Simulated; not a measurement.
Reactions of C$_{2}$H$_{3}$ClFNOSi (`C[Si](F)(Cl)N=C=O`).

Isolated molecules relaxed with PBE0-D4/def2-TZVP; ΔE leaves out vibrations. CCSD(T)/CBS is the MP2 limit (def2-TZVPP, def2-QZVPP) plus CCSD(T) − MP2 in def2-TZVPP, frozen cores. This one scheme is used for every species, atoms too. DFT in def2-TZVPP. B3LYP here is the variant with VWN-RPA as its local correlation; programs differ in this. Open shells (•) are unrestricted, without spin–orbit coupling. Spin–orbit coupling would lower the free atoms: a little for C, Cl, F, O, Si. Each species was taken in one conformer, which may not be the lowest.

```tsv
reaction	B3LYP-D4 (kcal/mol)	ωB97M-V (kcal/mol)	PBE-D4 (kcal/mol)	ωB97X-V (kcal/mol)
`C[Si](F)(Cl)N=C=O` → 2 C• + Cl• + F• + 3 H• + N• + O• + Si•	1052.6	1059.3	1090.5	1058.3
`C[Si](F)(Cl)N=C=O` + H₂ → `C[SiH](Cl)N=C=O` + H–F	32.2	32.4	30.3	31.8
`C[Si](F)(Cl)N=C=O` → `[CH2]` (triplet) + `O=C=N[SiH](F)Cl`	116.6	119.5	120.0	120.8
`C[Si](F)(Cl)N=C=O` + `CCO` → `CCO[Si](C)(F)Cl` + `N=C=O`	-4.8	-4.8	-4.2	-4.7
`C[Si](F)(Cl)N=C=O` + H₂ → `C[SiH](F)Cl` + `N=C=O`	21.0	20.6	19.2	20.0
`C[Si](F)(Cl)N=C=O` + `[OH][AlH2]` → `C[Si](F)(Cl)[O][AlH2]` + `N=C=O`	-9.2	-9.1	-8.0	-9.1
```

Give the CCSD(T)/CBS values in the same order. (Estimate.)

The program gave: 1052.4, 31.1, 118.3, -4.5, 20.8, -9.3 kcal/mol.

Largest T1 diagnostic: 0.018, for `N=C=O`.

Wall times of runs on species here: PBE0-D4/def2-TZVP vibrational analysis (10 runs), 0.15 s to 2.9 min each. They ran on 2 to 4 threads of AMD EPYC 7R13 (where recorded), plus one NVIDIA H100 GPU for one of the runs. Some shared hosts and GPUs; development build.
